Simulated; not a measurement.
Consider the formal exchange of groups at the Si–C bond: `O[CH]([SiH3])[SnH3]` + `C[CH2][GeH2][Cl]` → `C[CH2][GeH]([SiH3])[Cl]` + `O[CH2][SnH3]`.

Gas-phase electronic energies from the program, PBE0-D4/def2-TZVP geometries. CCSD(T)/CBS adds triple-zeta CCSD(T) − MP2 to the extrapolated MP2 energy (def2 sets, frozen cores). def2 core potentials past Kr. For Ge, Sn outer-core shells are correlated without core-valence functions, which leaves a few kJ/mol of doubt a bond. Scalar relativity is left out up to krypton. One conformer a species, not always the lowest.

| species | SCS-MP2/def2-TZVPP energy (Eh) |
| --- | --- |
| `O[CH]([SiH3])[SnH3]` | -620.54364 |
| `C[CH2][GeH2][Cl]` | -2615.56504 |
| `C[CH2][GeH]([SiH3])[Cl]` | -2905.80863 |
| `O[CH2][SnH3]` | -330.30822 |

Q: Work out ΔE.

A: ΔE = (-2905.80863) + (-330.30822) − (-620.54364) − (-2615.56504) = -0.00817 Eh = -5.1 kcal/mol. CCSD(T)/CBS gives -5.7 kcal/mol.

Largest T1 diagnostic among the species: 0.013.

Wall times of runs on species here: PBE0-D4/def2-TZVP vibrational analysis (2 runs), 1.7 to 2.3 min each. They ran on 2 to 4 threads of Intel Xeon at 2.6 GHz (where recorded). Some shared hosts; development build.
